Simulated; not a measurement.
Isomers of C3H5N. Isolated molecules, 0 K electronic values unless said otherwise. One relaxed conformer stands for each flexible species; it need not be the lowest. Strings in code marks are SMILES.

Quantity: electronic energy of isomers of C3H5N relative to `[H]/N=C\C=C` (C–C–C–N torsion 180°), in kcal/mol. The restricted reference of `C1=NCC1` and `[H]/N=C\C=C` is unstable towards unrestricted orbitals.

A: `C1=NCC1`
B: `C=C=CN`
C: `C#CNC`
D: `C#CCN`
E: `NC1=CC1`
F: `N=C1CC1`

Order them by electronic energy of isomers of C3H5N relative to `[H]/N=C\C=C` (C–C–C–N torsion 180°) (lowest first) at the level frozen-core CCSD(T)/cc-pVTZ // B3LYP-D3(BJ)/def2-TZVP.

A (11.9 kcal/mol), B (18.6 kcal/mol), F (19.9 kcal/mol), D (22.9 kcal/mol), C (28.4 kcal/mol), E (34.2 kcal/mol)
